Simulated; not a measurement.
Mt IV, configuration [Hg] 5f14 6p(1/2: 2, 3/2: 3) 6d(3/2: 4, 5/2: 1) 7s2 (not the ground configuration).

All-electron calculation, Dirac Kohn-Sham, relativistic LDA (MacDonald-Vosko exchange, VWN5 correlation), spin-unpolarised, spherical densities, finite nucleus; Fermi nuclear charge, rms radius 6.02 fm (estimated from 0.836 A^(1/3) + 0.57 fm). Program: a radial shooting solver on a logarithmic mesh with Libxc functionals.

Energy parts (eV):
| part | energy |
|---|---|
| total | -1191664.62 |
| kinetic | 1640409.32 |
| electron-nucleus | -3244232.74 |
| Hartree | 425992.33 |
| exchange-correlation | -13833.52 |

Orbitals (lengths in bohr, moments of r in powers of bohr; <r^-3> diverges for s and p1/2; r(max) is where P^2 peaks):
orbital  occ.  eigenvalue (eV)    r(max)  <r^-3>       <r^4>
1s1/2       2        -176236.2  0.005724       -   7.600e-08
2s1/2       2        -35371.61   0.03675       -   9.297e-06
2p1/2       2        -34412.50   0.02446       -   4.933e-06
2p3/2       4        -25296.58   0.03586   65830  0.00001346
3s1/2       2        -9433.327    0.1052       -   0.0003323
3p1/2       2        -8971.763   0.09598       -   0.0002699
3p3/2       4        -6778.009    0.1182   17660   0.0005564
3d3/2       4        -6059.151   0.08942    3205   0.0003358
3d5/2       6        -5667.946   0.09494    2190   0.0004053
4s1/2       2        -2672.494    0.2329       -    0.006275
4p1/2       2        -2449.126    0.2271       -    0.006079
4p3/2       4        -1830.370    0.2681    5106     0.01138
4d3/2       4        -1482.377    0.2538   902.2     0.01086
4d5/2       6        -1378.730    0.2646   594.9     0.01268
4f5/2       6        -918.5136    0.2168   160.8     0.01062
4f7/2       8        -888.2327    0.2214   146.4     0.01142
5s1/2       2        -696.6293    0.4653       -     0.09307
5p1/2       2        -598.3809    0.4705       -      0.1028
5p3/2       4        -424.4069    0.5487    1426      0.1935
5d3/2       4        -281.2604    0.5695   224.8      0.2645
5d5/2       6        -256.0675    0.5924   144.8      0.3132
5f5/2       6         -89.1392    0.6490   27.34      0.7966
5f7/2       8         -84.1820    0.6623   24.37      0.8832
6s1/2       2        -146.8147    0.9365       -       1.750
6p1/2       2        -112.9252    0.9887       -       2.398
6p3/2       3         -78.7724     1.182   264.5       5.180
6d3/2       4         -39.9566     1.426   27.27       15.14
6d5/2       1         -36.9824     1.502   16.88       18.73
7s1/2       2         -36.0779     2.091       -       46.97

The highest occupied level is 7s1/2 at -36.078 eV. Summed over all electrons, <r^2> = 57.77 bohr^2, which gives a Langevin (diamagnetic) susceptibility term of -45.8 x 10^-6 cm^3/mol. The electron density at the nucleus is 2.615e+07 e/bohr^3. The density falls to 0.001 e/bohr^3 at r = 3.81 bohr.

Time and hardware: the calculation behind this took 0.15 s of wall time on one thread (processor not recorded).
